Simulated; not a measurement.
Question: These are the eigenvalues of the occupied orbitals of an atom or ion with whole-number occupations (eV). Method: scalar-relativistic Kohn-Sham, r2SCAN, spin-polarised, spherical densities, finite nucleus; meta-GGA in the generalised Kohn-Sham scheme; Fermi nuclear charge, rms radius of each element as measured or else 0.836 A^(1/3) + 0.57 fm; computed with a radial shooting solver on a logarithmic mesh with Libxc functionals.

orbital  eigenvalue
1s up     -165908.4
1s down   -165908.3
2s up     -32958.12
2s down   -32957.91
2p up     -25693.57
2p down   -25693.37
3s up     -8733.899
3s down   -8733.815
3p up     -6773.088
3p down   -6773.001
3d up     -5435.172
3d down   -5435.015
4s up     -2445.837
4s down   -2445.573
4p up     -1808.256
4p down   -1808.008
4d up     -1295.987
4d down   -1295.693
4f up     -799.3528
4f down   -799.0751
5s up     -622.3501
5s down   -621.7558
5p up     -415.5485
5p down   -415.0454
5d up     -234.2216
5d down   -233.5858
6s up     -128.9785
6p up      -77.0703
6p down    -73.7146
5f up      -67.2940
5f down    -66.0390
6d up      -34.9411
7p up      -22.6396

Which element is it, and in what charge state? The configuration may be excited. Open shells, if any, are filled with parallel spins first.

Answer: Z = 106, seaborgium, charge +3: Sg3+ in [Xe] 4f14 5d10 5f14 6s1 6p6 6d3 7p1. The list shows which subshells hold electrons but not how many an open one holds; the 1s level, -6097 hartree, gives Z - s = 110.4 by -(Z - s)^2/2, which with screening and relativity narrows Z to a few neighbours, and the depths of the outer levels then fix element, charge and occupations together.

Cost: the run behind this needed 0.36 s (wall time) on one thread (processor not recorded).
